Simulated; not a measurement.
Consider the redistribution: `OC[SiH2]F` + `O[SiH2][S][GeH3]` → `O[SiH2]S[SiH2]F` + `O[CH2][GeH3]`.

Isolated molecules relaxed with PBE0-D4/def2-TZVP; ΔE leaves out vibrations. CBS: MP2 limit from def2 TZ/QZ plus the TZ coupled-cluster correction, frozen cores. DFT in def2-TZVPP. For Ge outer-core shells are correlated without core-valence functions, which leaves a few kJ/mol of doubt a bond. Scalar relativity is left out up to krypton. One conformer a species, not always the lowest.

(1) Is it downhill or uphill in electronic energy at CCSD(T)/CBS, and by how much? (Estimate.)

(2) What do these levels give: PBE0-D4, ωB97X-V, PBE, MP2/def2-TZVPP, SCS-MP2/def2-TZVPP, CCSD/CBS(def2)? (Estimate.)

Largest T1 diagnostic among the species: 0.012.

## Answers

(1) The program gave: Downhill: ΔE = -10.4 kJ/mol.

(2) The calculation gave: PBE0-D4 -7.7, ωB97X-V -7.7, PBE -7.6, MP2/def2-TZVPP -10.9, SCS-MP2/def2-TZVPP -9.0, CCSD/CBS(def2) -10.1 kJ/mol.

In def2-TZVPP, CCSD(T) changes the Hartree–Fock value by −5.4 kJ/mol (the triples alone add −0.3 kJ/mol) and MP2 changes it by −7.1 kJ/mol.

Wall times of runs on species here (9 to 10 atoms): PBE0-D4/def2-TZVPP single point (4 runs), 1.2 to 3.5 s each; PBE0-D4/def2-TZVP vibrational analysis (3 runs), 52 s to 2.3 min each. They ran on 2 to 4 threads of AMD EPYC 9R45 or Arm Neoverse V1. The hosts were shared with other jobs. The program was a development build.
